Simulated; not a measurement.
The osmium ion Os3.5+, configuration [Xe] 4f14 5d(up 4, down 0.5) (fractional occupations, a model configuration).

All-electron calculation, scalar-relativistic Kohn-Sham, LDA (Slater exchange, Perdew-Wang correlation), spin-polarised, spherical densities, point nucleus. Program: a radial shooting solver on a logarithmic mesh with Libxc functionals.

Energy parts (eV):
part                       energy
total                  -469160.20
kinetic                 520004.13
electron-nucleus      -1160338.07
Hartree                 180078.60
exchange-correlation     -8904.85

Orbitals (lengths in bohr, moments of r in powers of bohr; r(90%) holds 90 % of the orbital's charge):
orbital  occ.  eigenvalue (eV)      <r^2>  r(90%)
1s up       1        -73858.38  0.0004337  0.0324
1s down     1        -73858.38  0.0004337  0.0324
2s up       1        -12896.25   0.006647   0.116
2s down     1        -12896.02   0.006647   0.116
2p up       3        -11237.98   0.005535   0.110
2p down     3        -11237.79   0.005535   0.110
3s up       1        -3030.144    0.04305   0.285
3s down     1        -3030.037    0.04305   0.285
3p up       3        -2543.361    0.04393   0.291
3p down     3        -2543.247    0.04393   0.291
3d up       5        -1998.875    0.03639   0.273
3d down     5        -1998.707    0.03639   0.273
4s up       1        -669.1287     0.2107   0.620
4s down     1        -668.8984     0.2107   0.620
4p up       3        -509.4161     0.2404   0.668
4p down     3        -509.1840     0.2403   0.668
4d up       5        -311.1904     0.2772   0.732
4d down     5        -310.9107     0.2769   0.732
4f up       7         -90.7954     0.3821   0.910
4f down     7         -90.3408     0.3776   0.903
5s up       1        -130.5829      1.127    1.44
5s down     1        -128.8344      1.117    1.43
5p up       3         -89.5662      1.509    1.68
5p down     3         -87.4208      1.495    1.67
5d up       4         -42.7887      2.820    2.35
5d down   0.5         -40.3154      2.863    2.38

The highest occupied level is 5d down at -40.315 eV. Summed over all electrons, <r^2> = 34.68 bohr^2, which gives a Langevin (diamagnetic) susceptibility term of -27.5 x 10^-6 cm^3/mol. The density falls to 0.001 e/bohr^3 at r = 3.27 bohr.

Run time: the run behind this took 0.39 s of wall time on one thread (processor not recorded).
